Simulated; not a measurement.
Input (wB97X-V/def2-TZVP):

Input:
```yaml
crystal:
  periodic: [false, false, false]
  atoms:
    - {symbol: Se, position_ang: [-0.00483803, -0.00060100, 0.68657595]}
    - {symbol: Cl, position_ang: [1.11237023, 1.27416554, -0.67765679]}
    - {symbol: Cl, position_ang: [-1.10269418, -1.27296353, -0.69549512]}
basis:
  gaussian:
    orbitals: def2-TZVP
hamiltonian:
  xc: {name: wB97X-V}
relax: {f_tol: 0.003, max_steps: 100}
```

Output:

```
WARN dft: RAYON_NUM_THREADS=1 ignored (pool sized by the plan → 1); use --threads N
Functional definition: wB97X-V
integrals: 0.07 GiB planned
935 factors; their error is unknown
integrals: 0.10 GiB planned
155 factors; integrals over basis functions are off by at most 2.0e-5 eV
mean field: 0.63 GiB planned
mean field evaluation 1: about -90384.7300 eV, gradient 2.0e1 eV
mean field evaluation 2: about -90384.9685 eV, gradient 2.0e1 eV
mean field evaluation 4: about -90385.6577 eV, gradient 5.9e-1 eV
mean field evaluation 8: about -90385.9770 eV, gradient 3.1e-1 eV
mean field evaluation 16: about -90385.9770 eV, gradient 4.1e-5 eV
mean field -90385.97704394 eV, -3321.6233905490 hartree, gradient 4.1e-5 eV, S^2 0.000000; 0 other end points of the search recorded, 0 dependent functions left out
the calculation of the forces begins
reference -90385.97704257 eV, -3321.6233904987 hartree; 34, 34 occupied and 88, 88 virtual orbitals, 935 factors
relax step   1: F+E_penalty+E_count = -90385.97704394 eV  Δ(F+E_penalty+E_count) = +0.000e0 eV  max|allowed force component| = 6.912e-1 eV/Å  Δτ_max = 0.0000 Å  (30 SCF iters, accepted)
these checks for a lower state are left out or cut short: starts, cluster_reference, orbital_swaps, neighbouring_geometries, increment
integrals: 0.07 GiB planned
935 factors; their error is unknown
integrals: 0.10 GiB planned
155 factors; integrals over basis functions are off by at most 2.0e-5 eV
mean field: 0.63 GiB planned
mean field -90385.99992238 eV, -3321.6242313163 hartree, gradient 1.4e-5 eV, S^2 0.000000; 0 other end points of the search recorded, 0 dependent functions left out
the calculation of the forces begins
reference -90385.99992102 eV, -3321.6242312662 hartree; 34, 34 occupied and 88, 88 virtual orbitals, 935 factors
relax step   2: F+E_penalty+E_count = -90385.99992238 eV  Δ(F+E_penalty+E_count) = -2.288e-2 eV  max|allowed force component| = 9.499e-2 eV/Å  Δτ_max = 0.0522 Å  (36 SCF iters, accepted)
these checks for a lower state are left out or cut short: starts, cluster_reference, orbital_swaps, neighbouring_geometries, increment
integrals: 0.07 GiB planned
935 factors; their error is unknown
integrals: 0.10 GiB planned
155 factors; integrals over basis functions are off by at most 2.0e-5 eV
mean field: 0.63 GiB planned
mean field evaluation 32: about -90386.0009 eV, gradient 1.3e-5 eV
mean field -90386.00093888 eV, -3321.6242686720 hartree, gradient 1.3e-5 eV, S^2 0.000000; 0 other end points of the search recorded, 0 dependent functions left out
the calculation of the forces begins
reference -90386.00093752 eV, -3321.6242686219 hartree; 34, 34 occupied and 88, 88 virtual orbitals, 935 factors
relax step   3: F+E_penalty+E_count = -90386.00093888 eV  Δ(F+E_penalty+E_count) = -1.017e-3 eV  max|allowed force component| = 5.754e-3 eV/Å  Δτ_max = 0.0126 Å  (35 SCF iters, accepted)
these checks for a lower state are left out or cut short: starts, cluster_reference, orbital_swaps, neighbouring_geometries, increment
integrals: 0.07 GiB planned
935 factors; their error is unknown
integrals: 0.10 GiB planned
155 factors; integrals over basis functions are off by at most 2.0e-5 eV
mean field: 0.63 GiB planned
mean field -90386.00093984 eV, -3321.6242687073 hartree, gradient 1.3e-5 eV, S^2 0.000000; 0 other end points of the search recorded, 0 dependent functions left out
the calculation of the forces begins
reference -90386.00093848 eV, -3321.6242686572 hartree; 34, 34 occupied and 88, 88 virtual orbitals, 935 factors
relax step   4: F+E_penalty+E_count = -90386.00093984 eV  Δ(F+E_penalty+E_count) = -9.609e-7 eV  max|allowed force component| = 2.093e-4 eV/Å  Δτ_max = 0.0003 Å  (37 SCF iters, accepted)
integrals: 0.07 GiB planned
935 factors; their error is unknown
integrals: 0.10 GiB planned
155 factors; integrals over basis functions are off by at most 2.0e-5 eV
mean field: 0.63 GiB planned
mean field evaluation 64: about -90386.0009 eV, gradient 4.0e-5 eV
mean field -90386.00093984 eV, -3321.6242687073 hartree, gradient 1.3e-5 eV, S^2 0.000000; 1 other end points of the search recorded, 0 dependent functions left out
the calculation of the forces begins
reference -90386.00093848 eV, -3321.6242686572 hartree; 34, 34 occupied and 88, 88 virtual orbitals, 935 factors
Total energy: -90386.00093848 eV, -3321.6242686572 hartree
Atom 0 at    -0.004813    -0.000598     0.683026 Å, force    -0.000001    -0.000000     0.000209 eV/Å
Atom 1 at     1.085749     1.243566    -0.676096 Å, force     0.000095     0.000108    -0.000104 eV/Å
Atom 2 at    -1.076098    -1.242367    -0.693506 Å, force    -0.000094    -0.000108    -0.000105 eV/Å
Dipole moment:    -0.001564    -0.000194     0.221968 e Å
```
